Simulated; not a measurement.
Reaction (redistribution): `BC([SiH3])Cl` + `O[CH]([SiH3])[GeH3]` → `B[CH]([SiH3])[GeH3]` + `OC([SiH3])Cl`

Calculated with an electronic-structure code (gas phase, PBE0-D4/def2-TZVP geometries, no zero-point term in ΔE). CCSD(T)/CBS adds triple-zeta CCSD(T) − MP2 to the extrapolated MP2 energy (def2 sets, frozen cores). Functionals use def2-TZVPP. For Ge outer-core shells are correlated without core-valence functions, which leaves a few kJ/mol of doubt a bond. Scalar relativity is left out up to krypton. One conformer a species, not always the lowest.

```tsv
level	ΔE (kJ/mol)
ωB97X-V	-54.9
ωB97M-V	-56.4
r2SCAN	-58.9
MP2/def2-TZVPP	-62.6
CCSD/def2-TZVPP	-57.6
MP2/def2-QZVPP	-62.1
SCS-MP2/def2-QZVPP	-58.9
HF/CBS(def2)	-56.1
```

(1) What does CCSD(T)/CBS give? (An estimate is asked.)

Largest T1 diagnostic among the species: 0.012.

Answers

(1) Computed: -58.1 kJ/mol. The listed levels differ from it by 3.2, 1.7, -0.8, -4.5, 0.5, -4.0, -0.8, 2.0 kJ/mol.

CCSD(T)/CBS has its own doubt, a few kJ/mol and more with outer-core shells, so smaller differences from it don't rank the levels.

Wall times of runs on species here (9 to 13 atoms): PBE0-D4/def2-TZVPP single point (4 runs), 3.7 to 7.5 s each; CCSD(T)/def2-TZVPP single point (4 runs), 1.7 to 6.5 min each. They ran on 2 to 4 threads of various Arm Neoverse and Intel Xeon processors. The hosts were shared, and the program was a development build.
